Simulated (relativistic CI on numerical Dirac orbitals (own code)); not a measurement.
Ra¹⁶⁺: sensitivity of the levels to the model

Base calculation: Dirac-Coulomb-Breit CI, KLI orbitals optimised for each configuration, QED by a radiative potential, unscaled Slater integrals.

Configurations in the expansion (outside the closed core [Kr] 4d10 4f14): 5s2.5p6.5d4, 5s2.5p6.5d3.5f, 5s2.5p5.5d5, 5s2.5p6.5d3.6s, 5s2.5p6.5d3.5g, 5s2.5p6.5d3.6p, 5s.5p6.5d5, 5s2.5p5.5d4.5f, 5s2.5p6.5d2.5f.6s, 5s2.5p6.5d2.6s.6p, 5s2.5p6.5d3.6d, 5s2.5p5.5d4.5g, 5s.5p6.5d4.5f, 5s2.5p5.5d4.6s, 5s2.5p6.5d3.7s, 5s2.5p6.5d3.6f, 5s2.5p6.5d3.7p, 5s2.5p6.5d3.8s, 5s2.5p6.5d2.5f2, 5s2.5p6.5d.5f3, 5s2.5p6.5d.5f2.6s, 5s2.5p6.5d.5f2.5g, 5s2.5p6.5d.5f2.6p, 5s2.5p6.5d2.6s2, 5s2.5p6.5d.5f.6s2, 5s2.5p6.5d.5g.6s2, 5s2.5p6.5d.6s2.6p, 5s2.5p6.5d2.6p2, 5s2.5p6.5d.5f.6p2, 5s2.5p6.5d.6s.6p2, 5s2.5p6.5d.5g.6p2, 5s2.5p6.5d.6p3, 5p6.5d6, 5p5.5d7. Double excitations out of closed p, d and f shells are left out; levels of such configurations are missing from the list, as are those of other unlisted configurations, and high levels can miss mixing partners. These lack a partner that the ground configuration has and come out too high: 5s2.5p5.5d4.5f, 5s2.5p6.5d3.6d, 5s2.5p5.5d4.5g, 5s.5p6.5d4.5f, 5s2.5p5.5d4.6s.

Variants: (1) P86 correlation estimate; (2) one mean potential for all configurations; (3) only the first 3 configurations. Shifts of the energy above 5s2.5p6.5d4 3P_0, in cm⁻¹, for the lowest level and the first level of each name with at least 55 % of one term (blank where a level changes its place among those of its configuration and J or its character, or is not in the variant):

| Level | Base | Δ(1) | Δ(2) | Δ(3) |
| --- | --- | --- | --- | --- |
| 5s2.5p6.5d4 3P_0 | 0 | 0 | 0 | 0 |
| 5s2.5p6.5d4 5D_1 | 40182 | -1 | -53 | +16 |
| 5s2.5p6.5d4 5D_2 | 59220 | +2 | -67 | +628 |
| 5s2.5p6.5d4 5D_0 | 97501 | 0 | -108 | +209 |
| 5s2.5p6.5d4 3H_5 | 112474 | +7 | -121 | +1841 |
| 5s2.5p6.5d4 3G_4 | 125459 | +8 | -124 | +2353 |
| 5s2.5p6.5d4 3D_1 | 171131 | +7 | -172 | +1587 |
| 5s2.5p6.5d4 3G_5 | 171289 | +8 | -180 | +2134 |
| 5s2.5p6.5d4 1S_0 | 210403 | +21 | -166 | +4596 |
| 5s2.5p6.5d4 1D_2 | 219106 | +20 | -196 | +3327 |
| 5s2.5p6.5d3.6s 5F_1 | 700154 | +7706 | -919 |  |
| 5s2.5p6.5d3.6s 5F_3 | 745404 | +7706 | -774 |  |
| 5s2.5p6.5d3.6s 3P_0 | 774477 | +7710 | -727 |  |
| 5s2.5p6.5d3.6s 5P_3 | 792590 | +7710 | -794 |  |

At this charge energies of transitions that change n are usually good to better than 1 %, and those within a shell (Δn = 0) to a few per cent. Terms inside the open d or f shell come out 10 to 20 % too wide with unscaled integrals.

Ionisation energy from the two ground configurations alone: base 356.197 eV; P86 correlation estimate 357.932 eV. The NIST ASD value (theoretical) is 356 eV.

LS names give the leading component of a level, which can be under half, so a name can repeat, a term be missing and a line seem to break the LS rules.

Time and hardware: 4 timed runs behind this needed 1.2 to 27 s of wall time each, on one thread of Intel Xeon Platinum 8259CL (Skylake/Cascade Lake). The hosts were shared with other jobs.
